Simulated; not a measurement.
## Cost against result

The pair of Cl⁻ (SMILES [Cl-], atom 1) and CH₃NO (SMILES NC=O, atoms 2–7), both closed shells, in one local arrangement (a lower one may exist), relaxed at PBE0-D4/def2-TZVPD:

```
atom    x (Å)    y (Å)    z (Å)
 Cl1   0.0282   0.3487  -3.1285
  N2  -0.1958   0.2257  -0.0592
  C3   0.2082  -0.3617   1.0651
  O4   1.0102  -1.2705   1.1844
  H5   0.1027   0.0110  -1.0311
  H6  -0.8691   0.9684   0.0062
  H7  -0.2844   0.0783   1.9630
```

Interaction energies are counterpoise-corrected; the time is that of the whole pair.

Program: an electronic-structure code. Basis: as named in each row. Cores are frozen in the correlated methods. B3LYP uses VWN-RPA correlation. Extrapolation: Hartree–Fock as exp(−7.88 √X), correlation as X^−2.97.

Times are rough, for one single point on 4 threads of a shared host (Arm Neoverse V1).

The estimate by CCSD(T) at an estimated basis limit (MP2 extrapolated from triple and quadruple zeta, plus CCSD(T) − MP2 in triple zeta) is -81.3 kJ/mol.

| method | basis | time (s) | interaction energy (kJ/mol) | method less estimate |
| --- | --- | --- | --- | --- |
| HF | STO-3G | under 1 | -59.3 | 22.0 |
| PBE-D4 | STO-3G | under 1 | -106.8 | -25.5 |
| SPW92 | def2-SVP | under 1 | -115.3 | -34.0 |
| B3LYP-D4 | 6-31G | under 1 | -86.8 | -5.5 |
| PBE-D4 | def2-SVP | under 1 | -102.2 | -20.8 |
| PBE0-D4 | def2-SVP | under 1 | -98.4 | -17.1 |
| CCSD(T) | def2-SVP | 1 | -79.6 | 1.7 |
| PBE-D4 | def2-TZVPPD | 1 | -86.2 | -4.8 |
| revPBE-D4 | def2-TZVPPD | 1 | -84.6 | -3.3 |
| BLYP-D4 | def2-TZVPPD | 2 | -82.0 | -0.7 |
| PBE0-D4 | def2-TZVPPD | 2 | -84.9 | -3.6 |
| B3LYP-D4 | def2-TZVPPD | 2 | -82.3 | -1.0 |
| HSE06-D4 | def2-TZVPPD | 2 | -84.9 | -3.6 |
| wB97M-V | def2-SVP | 2 | -92.8 | -11.5 |
| r2SCAN-D4 | def2-TZVPPD | 2 | -84.4 | -3.0 |
| B2PLYP | def2-TZVPPD | 3 | -77.2 | 4.1 |
| wB97X-V | def2-TZVPPD | 5 | -80.0 | 1.4 |
| B97M-V | def2-TZVPPD | 6 | -80.4 | 0.9 |
| wB97M-V | def2-TZVPPD | 6 | -79.8 | 1.6 |
| MP2 | def2-QZVPPD | 10 | -81.2 | 0.1 |
| CCSD(T) | def2-TZVPPD | 58 | -77.7 | 3.7 |

No T1 diagnostic of these runs exceeds 0.017.
